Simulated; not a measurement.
Species: Bk II. Configuration: [Rn] 5f9 7s1 (the NIST ground configuration).

Method: scalar-relativistic Kohn-Sham, PBE, spin-polarised, spherical densities, point nucleus; open shells are filled with parallel spins first (spin-orbit coupling, left out, can overturn this in heavy ions); hard spherical wall at 15 bohr; computed with a radial shooting solver on a logarithmic mesh with Libxc functionals.

Energy parts (hartree):
part                       energy
total                 -32077.3481
kinetic                38747.4649
electron-nucleus      -82127.0542
Hartree                11822.4587
exchange-correlation    -520.2175

Orbitals (lengths in bohr, moments of r in powers of bohr; r(max) is where P^2 peaks):
[
 {"orbital": "1s up", "occ.": "1", "eigenvalue (hartree)": "-4864.813", "<r^2>": "0.0002237", "<r^4>": "1.460e-07", "<r>": "0.01257", "r(max)": "0.007334"},
 {"orbital": "1s down", "occ.": "1", "eigenvalue (hartree)": "-4864.813", "<r^2>": "0.0002237", "<r^4>": "1.460e-07", "<r>": "0.01257", "r(max)": "0.007334"},
 {"orbital": "2s up", "occ.": "1", "eigenvalue (hartree)": "-928.6353", "<r^2>": "0.003321", "<r^4>": "0.00001947", "<r>": "0.05275", "r(max)": "0.04435"},
 {"orbital": "2s down", "occ.": "1", "eigenvalue (hartree)": "-928.6346", "<r^2>": "0.003321", "<r^4>": "0.00001947", "<r>": "0.05275", "r(max)": "0.04435"},
 {"orbital": "2p up", "occ.": "3", "eigenvalue (hartree)": "-755.0165", "<r^2>": "0.003069", "<r^4>": "0.00001887", "<r>": "0.05000", "r(max)": "0.03857"},
 {"orbital": "2p down", "occ.": "3", "eigenvalue (hartree)": "-755.0157", "<r^2>": "0.003069", "<r^4>": "0.00001887", "<r>": "0.05000", "r(max)": "0.03857"},
 {"orbital": "3s up", "occ.": "1", "eigenvalue (hartree)": "-238.5500", "<r^2>": "0.02130", "<r^4>": "0.0006856", "<r>": "0.1363", "r(max)": "0.1260"},
 {"orbital": "3s down", "occ.": "1", "eigenvalue (hartree)": "-238.5281", "<r^2>": "0.02130", "<r^4>": "0.0006855", "<r>": "0.1363", "r(max)": "0.1260"},
 {"orbital": "3p up", "occ.": "3", "eigenvalue (hartree)": "-191.0069", "<r^2>": "0.02340", "<r^4>": "0.0008570", "<r>": "0.1420", "r(max)": "0.1303"},
 {"orbital": "3p down", "occ.": "3", "eigenvalue (hartree)": "-190.9837", "<r^2>": "0.02340", "<r^4>": "0.0008569", "<r>": "0.1419", "r(max)": "0.1303"},
 {"orbital": "3d up", "occ.": "5", "eigenvalue (hartree)": "-153.3877", "<r^2>": "0.01958", "<r^4>": "0.0006668", "<r>": "0.1295", "r(max)": "0.1068"},
 {"orbital": "3d down", "occ.": "5", "eigenvalue (hartree)": "-153.3695", "<r^2>": "0.01958", "<r^4>": "0.0006666", "<r>": "0.1295", "r(max)": "0.1068"},
 {"orbital": "4s up", "occ.": "1", "eigenvalue (hartree)": "-62.78287", "<r^2>": "0.09719", "<r^4>": "0.01348", "<r>": "0.2935", "r(max)": "0.2799"},
 {"orbital": "4s down", "occ.": "1", "eigenvalue (hartree)": "-62.76876", "<r^2>": "0.09720", "<r^4>": "0.01348", "<r>": "0.2935", "r(max)": "0.2800"},
 {"orbital": "4p up", "occ.": "3", "eigenvalue (hartree)": "-47.30393", "<r^2>": "0.1153", "<r^4>": "0.01932", "<r>": "0.3188", "r(max)": "0.3021"},
 {"orbital": "4p down", "occ.": "3", "eigenvalue (hartree)": "-47.29230", "<r^2>": "0.1153", "<r^4>": "0.01931", "<r>": "0.3188", "r(max)": "0.3021"},
 {"orbital": "4d up", "occ.": "5", "eigenvalue (hartree)": "-32.98899", "<r^2>": "0.1250", "<r^4>": "0.02390", "<r>": "0.3298", "r(max)": "0.3047"},
 {"orbital": "4d down", "occ.": "5", "eigenvalue (hartree)": "-32.97601", "<r^2>": "0.1250", "<r^4>": "0.02387", "<r>": "0.3298", "r(max)": "0.3047"},
 {"orbital": "4f up", "occ.": "7", "eigenvalue (hartree)": "-18.24158", "<r^2>": "0.1203", "<r^4>": "0.02530", "<r>": "0.3215", "r(max)": "0.2619"},
 {"orbital": "4f down", "occ.": "7", "eigenvalue (hartree)": "-18.22068", "<r^2>": "0.1202", "<r^4>": "0.02523", "<r>": "0.3214", "r(max)": "0.2620"},
 {"orbital": "5s up", "occ.": "1", "eigenvalue (hartree)": "-14.43262", "<r^2>": "0.4039", "<r^4>": "0.2278", "<r>": "0.6012", "r(max)": "0.5740"},
 {"orbital": "5s down", "occ.": "1", "eigenvalue (hartree)": "-14.36507", "<r^2>": "0.4024", "<r^4>": "0.2262", "<r>": "0.6001", "r(max)": "0.5734"},
 {"orbital": "5p up", "occ.": "3", "eigenvalue (hartree)": "-9.54199", "<r^2>": "0.5195", "<r^4>": "0.3840", "<r>": "0.6805", "r(max)": "0.6413"},
 {"orbital": "5p down", "occ.": "3", "eigenvalue (hartree)": "-9.45405", "<r^2>": "0.5173", "<r^4>": "0.3809", "<r>": "0.6790", "r(max)": "0.6403"},
 {"orbital": "5d up", "occ.": "5", "eigenvalue (hartree)": "-4.73811", "<r^2>": "0.7090", "<r^4>": "0.7570", "<r>": "0.7903", "r(max)": "0.7183"},
 {"orbital": "5d down", "occ.": "5", "eigenvalue (hartree)": "-4.63288", "<r^2>": "0.7064", "<r^4>": "0.7532", "<r>": "0.7885", "r(max)": "0.7165"},
 {"orbital": "5f up", "occ.": "7", "eigenvalue (hartree)": "-0.41096", "<r^2>": "1.872", "<r^4>": "8.406", "<r>": "1.224", "r(max)": "0.8978"},
 {"orbital": "5f down", "occ.": "2", "eigenvalue (hartree)": "-0.30710", "<r^2>": "2.025", "<r^4>": "10.66", "<r>": "1.262", "r(max)": "0.8967"},
 {"orbital": "6s up", "occ.": "1", "eigenvalue (hartree)": "-2.28107", "<r^2>": "1.962", "<r^4>": "5.560", "<r>": "1.325", "r(max)": "1.209"},
 {"orbital": "6s down", "occ.": "1", "eigenvalue (hartree)": "-2.18122", "<r^2>": "1.989", "<r^4>": "5.734", "<r>": "1.334", "r(max)": "1.213"},
 {"orbital": "6p up", "occ.": "3", "eigenvalue (hartree)": "-1.14238", "<r^2>": "3.165", "<r^4>": "15.27", "<r>": "1.674", "r(max)": "1.467"},
 {"orbital": "6p down", "occ.": "3", "eigenvalue (hartree)": "-1.06639", "<r^2>": "3.240", "<r^4>": "16.08", "<r>": "1.694", "r(max)": "1.478"},
 {"orbital": "6d up", "occ.": "0", "eigenvalue (hartree)": "-0.25786", "<r^2>": "10.56", "<r^4>": "206.1", "<r>": "2.986", "r(max)": "2.260"},
 {"orbital": "6d down", "occ.": "0", "eigenvalue (hartree)": "-0.21133", "<r^2>": "11.11", "<r^4>": "229.7", "<r>": "3.062", "r(max)": "2.309"},
 {"orbital": "6f up", "occ.": "0", "eigenvalue (hartree)": "-0.03303", "<r^2>": "70.68", "<r^4>": "6457", "<r>": "8.084", "r(max)": "7.724"},
 {"orbital": "7s up", "occ.": "1", "eigenvalue (hartree)": "-0.35522", "<r^2>": "14.38", "<r^4>": "309.8", "<r>": "3.579", "r(max)": "3.125"},
 {"orbital": "7s down", "occ.": "0", "eigenvalue (hartree)": "-0.31262", "<r^2>": "14.63", "<r^4>": "320.8", "<r>": "3.612", "r(max)": "3.174"},
 {"orbital": "7p up", "occ.": "0", "eigenvalue (hartree)": "-0.19792", "<r^2>": "27.51", "<r^4>": "1121", "<r>": "4.954", "r(max)": "4.316"},
 {"orbital": "7p down", "occ.": "0", "eigenvalue (hartree)": "-0.15782", "<r^2>": "28.84", "<r^4>": "1271", "<r>": "5.054", "r(max)": "4.323"}
]

The highest occupied level is 5f down at -8.357 eV. The configuration is held as typed, so some empty levels lie below it. The pressure on the wall is 0.00000199 GPa. Summed over all electrons, <r^2> = 69.92 bohr^2, which gives a Langevin (diamagnetic) susceptibility term of -55.4 x 10^-6 cm^3/mol. Spin moment in Bohr magnetons: 6.

Run time: the calculation behind this needed 0.42 s (wall time) on one thread (processor not recorded).
